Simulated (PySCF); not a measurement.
Spectra and structures to be paired. Method used: PySCF, TDDFT wB97X-D/def2-SVPD, vertical, gas phase, core orbitals frozen in the response. Geometries: GFN2-xTB; one conformer of each isolated species. Triplets are in the Tamm–Dancoff approximation.

A. `FC(F)[Si@@H]1C[C@H]1CCl`
B. `C/C=N/[SiH2]N`
C. `C=C(C(=O)O)C(C)=S`

Lowest singlet levels (six at most, fewer where fewer were computed) with oscillator strengths:

1. 2.18 eV (f 0.000); 4.56 eV (f 0.107); 4.68 eV (f 0.039); 4.99 eV (f 0.014); 5.69 eV (f 0.020); 5.81 eV (f 0.035); T1 1.78 eV
2. 4.27 eV (f 0.000); 6.60 eV (f 0.077); 6.77 eV (f 0.037); 6.95 eV (f 0.055); 7.28 eV (f 0.002); 7.75 eV (f 0.213); T1 3.77 eV
3. 6.64 eV (f 0.230); 6.70 eV (f 0.132); 7.19 eV (f 0.002); 7.26 eV (f 0.025); 7.32 eV (f 0.007); 7.39 eV (f 0.004); T1 5.25 eV

Task: Match each spectrum to its molecule.

Result: 1 = C, 2 = B, 3 = A.
- A: S1 at 6.64 eV, HOMO→LUMO (54%), HOMO→LUMO+1 (31%); Löwdin shares by element: HOMO carbon 46% or more, silicon 27%, chlorine 11% (atoms not listed hold the other 17%); LUMO silicon 32%, carbon 20% or more, hydrogen 10% or more (atoms not listed hold the other 38%); HOMO -9.35 and LUMO 1.37 eV.
- B: S1 at 4.27 eV, HOMO→LUMO (96%); Löwdin shares by element: HOMO nitrogen 56% or more, carbon 21%, silicon 10%; LUMO carbon 43%, nitrogen 29% or more, silicon 9% (atoms not listed hold the other 19%); HOMO -8.65 and LUMO 1.33 eV.
- C: S1 at 2.18 eV, HOMO→LUMO (93%); Löwdin shares by element: HOMO sulfur 75%, carbon 15% or more; LUMO carbon 56% or more, sulfur 27% (atoms not listed hold the other 16%); HOMO -8.35 and LUMO -1.08 eV.

Time and hardware: 3 timed runs behind this (TDDFT wB97X-D/def2-SVPD; inputs of 13 to 15 atoms) took 21 s to 2.2 min of wall time each, on one thread of AMD EPYC (where recorded). Some hosts were shared with other jobs, which can slow a run.
